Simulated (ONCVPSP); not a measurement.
**An odd input for ONCVPSP 4.0.1 (Te (Z = 52))**

Command:

```bash
oncvpspr.x < Te.dat > Te.out
```

Input:

```
# ATOM AND REFERENCE CONFIGURATION
# atsym  z   nc   nv     iexc    psfile
  Te 52.00    8    3        0      upf
#
#   n    l    f
    1    0    2.00
    2    0    2.00
    2    1    6.00
    3    0    2.00
    3    1    6.00
    3    2   10.00
    4    0    2.00
    4    1    6.00
    4    2   10.00
    5    0    1.00
    5    1    5.00
#
# PSEUDOPOTENTIAL AND OPTIMIZATION
# lmax
    3
#
#   l,   rc,      ep,       ncon, nbas, qcut
    0    1.65    0.00    4    7    3.60
    1    2.05    0.00    4    7    3.20
    2    1.20    0.00    4    9   13.80
    3    1.60    0.08    4    7    7.40
#
# LOCAL POTENTIAL
# lloc, lpopt,  rc(5),   dvloc0
    4    5    1.10    0.00
#
# VANDERBILT-KLEINMAN-BYLANDER PROJECTORs
# l, nproj, debl
    0    2    1.50
    1    2    0.90
    2    2    2.10
    3    2    1.80
#
# MODEL CORE CHARGE
# icmod, fcfact, rcfact
    3    2.50    1.15
#
# LOG DERIVATIVE ANALYSIS
# epsh1, epsh2, depsh
   -3.00    5.00    0.02
#
# OUTPUT GRID
# rlmax, drl
    6.00    0.01
#
# TEST CONFIGURATIONS
# ncnf
    4
# nvcnf
#   n    l    f
    3
    4    2   10.00
    5    0    2.00
    5    1    4.00
#
    3
    4    2   10.00
    5    0    2.00
    5    1    3.00
#
    3
    4    2   10.00
    5    0    2.00
    5    1    2.00
#
    3
    4    2    9.00
    5    0    2.00
    5    1    4.00
#
```

This is an input that runs to its end, with one change: iexc set to 0. The unchanged file is no sound one. Note: ghosts flagged at negative energy: s at -101.9 eV, p3/2 at -2.77 eV; GHOST(+) flagged for p1/2 at 7.7 eV. A true bound ghost makes a file unfit for plane-wave use.

Problem. How does the run end?

Solution. The program refuses the input: "test_data: must have iexc <=4, iexc /= 0.".

```
ONCVPSP  (Optimized Norm-Conservinng Vanderbilt PSeudopotential)
relativistic version 4.0.1

test_data: must have iexc <=4, iexc /= 0.
  negative values for libxc
ERROR: test_data found   1 ERROR; stopping
```
